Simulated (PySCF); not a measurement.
A side-by-side comparison of computed properties.

First species: C₆H₉ClOSi₂.
SMILES: `CC(=O)C#C[C@@H]1[SiH2][C@H]1[SiH2]Cl`

Second species: C7H9F3.
SMILES: `CC1=C[C@@H](F)C[C@@H](F)[C@H]1F`

Levels: PBE0/pcSseg-1 for HOMO energy, LUMO energy and HOMO–LUMO gap. Geometries: GFN2-xTB. All species are isolated and taken at one optimised geometry, non-relativistic unless stated; the electronic structure was computed with PySCF and density fitting.

The conformers computed, where there is a choice (atom-mapped SMILES and torsion angles):
- `[CH3:1][C:2](=[O:3])[C:4]#[C:5][C@@H:6]1[SiH2:7][C@H:8]1[SiH2:9][Cl:10]`: Si7–C8–Si9–Cl10 32°

The conformers of `CC1=C[C@@H](F)C[C@@H](F)[C@H]1F` aren't listed.

```csv
property,column X,column Y
HOMO energy,-7.95 eV,-7.11 eV
LUMO energy,-0.49 eV,-1.46 eV
HOMO–LUMO gap,7.46 eV,5.65 eV
```

Task: Which column belongs to which species?

Result: Column X is the second species and column Y the first. The first has 19 atoms and 98 electrons, the second 19 and 78.

Task: How does each property change from the first species to the second?

Result: HOMO energy -0.84 eV; LUMO energy +0.97 eV; HOMO–LUMO gap +1.81 eV.

Run times: of two timed runs behind this (PBE0/pcSseg-1 NMR shielding; inputs of 19 atoms), the shorter took 46 s of wall time and the longer 1.7 min, on one thread of Arm Neoverse N1 or Arm Neoverse V2. The hosts were shared with other jobs.
